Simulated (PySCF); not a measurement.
## Finite-field polarisability of Si⁻ (silicon, charge -1)

[Ne] 3s2 3p3, high-spin 4S determinant. All numbers are calculated (PySCF 2.14, the non-relativistic Hamiltonian (point nucleus), in aug-cc-pV(D+d)Z (5s4p3d, 32 functions)). Frozen: [Ne]. Energy changes in a uniform field (μhartree):

```
axis  F (au)        HF       MP2      CCSD   CCSD(T)
   x  0.0015  -100.192   -97.981   -99.787  -100.672
   x   0.003  -401.352  -392.329  -399.619  -403.141
```

**Question.** Derive α along x at CCSD(T) from the two fields.

**Answer.** With ΔE = −αF²/2 − γF⁴/24, α = −(16 ΔE(F) − ΔE(2F))/(6F²) = 89.45 bohr³.

**Question.** And the mean polarisability at each level?

**Answer.** HF 89.02, MP2 87.06, CCSD 88.66, CCSD(T) 89.45 bohr³.

The polarisability of an anion needs two sets of diffuse s and p functions; this basis lacks them, so these values show the method and not the converged property.
